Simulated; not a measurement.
Reactions of `Cc1ccc(C(C)(C)C)cc1`.

Program: an electronic-structure code. Geometries: PBE0-D4/def2-TZVP. ΔE: electronic, gas phase. CCSD(T)/CBS is the MP2 limit (def2-TZVPP, def2-QZVPP) plus CCSD(T) − MP2 in def2-TZVPP, frozen cores. This one scheme is used for every species, atoms too. For atomizations the MP2-based limit and the directly extrapolated one differ by several kJ/mol either way, and by 10 to 25 for some Ge, Se and Sn compounds, so smaller differences from it don't rank the levels. Functionals use def2-TZVPP. B3LYP here is the variant with VWN-RPA as its local correlation; programs differ in this. No spin–orbit coupling; open shells (•) take unrestricted orbitals. Spin–orbit coupling would lower the free atoms: a little for C. One conformer a species, not always the lowest.

```json
{"reaction": "`Cc1ccc(C(C)(C)C)cc1` + H₂ → toluene + `CC(C)C`", "CCSD(T)/def2-SVP (kcal/mol)": "-10.9", "B3LYP-D4 (kcal/mol)": "-13.4"}
{"reaction": "`Cc1ccc(C(C)(C)C)cc1` + NH₃ → `Cc1ccc(N)cc1` + `CC(C)C`", "CCSD(T)/def2-SVP (kcal/mol)": "3.1", "B3LYP-D4 (kcal/mol)": "1.6"}
{"reaction": "`Cc1ccc(C(C)(C)C)cc1` → toluene + isobutene", "CCSD(T)/def2-SVP (kcal/mol)": "26.6", "B3LYP-D4 (kcal/mol)": "19.5"}
{"reaction": "`Cc1ccc(C(C)(C)C)cc1` + H₂O → `CC(C)(C)c1ccc(O)cc1` + CH₄", "CCSD(T)/def2-SVP (kcal/mol)": "2.3", "B3LYP-D4 (kcal/mol)": "3.4"}
{"reaction": "`Cc1ccc(C(C)(C)C)cc1` + `O=CO` → `CC(C)(C)OC=O` + toluene", "CCSD(T)/def2-SVP (kcal/mol)": "6.0", "B3LYP-D4 (kcal/mol)": "4.5"}
{"reaction": "`Cc1ccc(C(C)(C)C)cc1` → 11 C• + 16 H•", "CCSD(T)/def2-SVP (kcal/mol)": "2750.3", "B3LYP-D4 (kcal/mol)": "2850.5"}
{"reaction": "`Cc1ccc(C(C)(C)C)cc1` → `Cc1cc(C)c(C)c(C)c1C`", "CCSD(T)/def2-SVP (kcal/mol)": "-1.4", "B3LYP-D4 (kcal/mol)": "-3.1"}
```

Problem. Give the CCSD(T)/CBS values in the same order. (Best estimate.)

Solution. Computed: -11.4, 5.6, 23.8, 6.6, 6.1, 2841.7, -1.3 kcal/mol.

Largest T1 diagnostic: 0.016, for `O=CO`.

Wall-clock times of runs on species here (2 to 27 atoms): PBE0-D4/def2-TZVPP single point (13 runs), 0.05 to 8 s each on 2 to 4 threads, plus one NVIDIA H100 GPU for 6 of the runs; PBE0-D4/def2-TZVP vibrational analysis (8 runs), 0.15 s to 3.3 min each on 2 to 4 threads, plus one NVIDIA H100 GPU for one of the runs. They ran on various AMD EPYC, Arm Neoverse and Intel Xeon processors (where recorded). Some hosts and some GPUs were shared, so the times are rough. The program was a development build.
